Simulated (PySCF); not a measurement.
Someone meant to run PySCF with HF/def2-SVP on C$_{2}$H$_{5}$ (SMILES [CH2-]C), charge -1, singlet, at a GFN2-xTB geometry.

Here is a job for PySCF.
```python
from pyscf import gto, scf

mol = gto.Mole()
mol.atom = '''
    C    -0.010306    0.120392    0.842392
    C     0.007773    0.030426   -0.681039
    H    -0.900603   -0.502183    1.184667
    H     0.877217   -0.494407    1.205306
    H     0.017890   -0.994146   -1.166430
    H    -0.873090    0.539050   -1.106087
    H     0.893784    0.546778   -1.085575
'''
mol.basis = 'def2-vsp'
mol.charge = -1
mol.spin = 0
mol.verbose = 4
mol.build()

mf = scf.RHF(mol)
mf.kernel()
```

Output, abridged:

```
Traceback (most recent call last):
  File "site-packages/pyscf/gto/basis/__init__.py", line 695, in load
  File "site-packages/basis_set_exchange/api.py", line 213, in get_basis
  File "site-packages/basis_set_exchange/api.py", line 84, in _get_basis_metadata
KeyError: 'Basis set def2-vsp does not exist'

During handling of the above exception, another exception occurred:

Traceback (most recent call last):
  File "input.py", line 17, in <module>
  File "site-packages/pyscf/gto/mole.py", line 2563, in build
  File "site-packages/pyscf/gto/mole.py", line 458, in format_basis
  File "site-packages/pyscf/gto/mole.py", line 493, in converter
  File "site-packages/pyscf/gto/mole.py", line 486, in load
  File "site-packages/pyscf/gto/basis/__init__.py", line 698, in load
pyscf.lib.exceptions.BasisNotFoundError: def2-vsp
```

Problem. Find the mistake and give the fix.

Solution. The basis name is misspelt as def2-vsp. The program stops before any SCF cycle: `pyscf.lib.exceptions.BasisNotFoundError: def2-vsp`. Mend: type def2-SVP.
```diff
 '''
-mol.basis = 'def2-vsp'
+mol.basis = 'def2-svp'
 mol.charge = -1
```
The mended run converges to -78.45861 Eh.
